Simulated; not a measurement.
Correlation energies from several functionals, in hartree. Species: Rg [Rn] 5f14 6d10 7s1; Mo+ [Kr] 4d5; Be [He] 2s2; Db12+ [Rn] 5f7; Bi [Hg] 6p3. All-electron calculation, non-relativistic Kohn-Sham, r2SCAN, spin-polarised, spherical densities, point nucleus; meta-GGA in the generalised Kohn-Sham scheme. Program: a radial shooting solver on a logarithmic mesh with Libxc functionals. Every spin shell is full or empty, so the densities are truly spherical. Functionals are evaluated on that one density, not self-consistently.

PW92: Rg -12.087; Mo+ -3.7995; Be -0.22430; Db12+ -10.508; Bi -8.6281
VWN5: Rg -12.133; Mo+ -3.8171; Be -0.22504; Db12+ -10.548; Bi -8.6633
PZ: Rg -12.104; Mo+ -3.7920; Be -0.22402; Db12+ -10.515; Bi -8.6343
Wigner: Rg -6.0202; Mo+ -2.0754; Be -0.18361; Db12+ -5.0292; Bi -4.4162
Chachiyo: Rg -11.968; Mo+ -3.7433; Be -0.21911; Db12+ -10.403; Bi -8.5336
PBE: Rg -7.3524; Mo+ -2.0767; Be -0.085823; Db12+ -6.2017; Bi -5.0937
LYP: Rg -6.1978; Mo+ -1.9988; Be -0.094765; Db12+ -5.2786; Bi -4.4763
P86: Rg -8.2142; Mo+ -2.3520; Be -0.093620; Db12+ -6.9711; Bi -5.7241
PW91: Rg -7.8515; Mo+ -2.2497; Be -0.094536; Db12+ -6.6657; Bi -5.4625
OP (B88): Rg -6.1179; Mo+ -1.9320; Be -0.099813; Db12+ -5.2223; Bi -4.3852
TPSS: Rg -7.3457; Mo+ -2.0759; Be -0.087199; Db12+ -6.1998; Bi -5.0894
revTPSS: Rg -7.3960; Mo+ -2.1024; Be -0.092748; Db12+ -6.2375; Bi -5.1330
SCAN: Rg -7.3974; Mo+ -2.0712; Be -0.083018; Db12+ -6.2462; Bi -5.1196
B95: Rg -9.1883; Mo+ -2.5011; Be -0.092969; Db12+ -7.9143; Bi -6.3087
Tao-Mo: Rg -7.2239; Mo+ -1.9950; Be -0.064501; Db12+ -6.0917; Bi -4.9783

Timing: 5 timed runs behind this needed 0.11 to 0.44 s of wall time each (median 0.31 s), on one thread (processor not recorded).
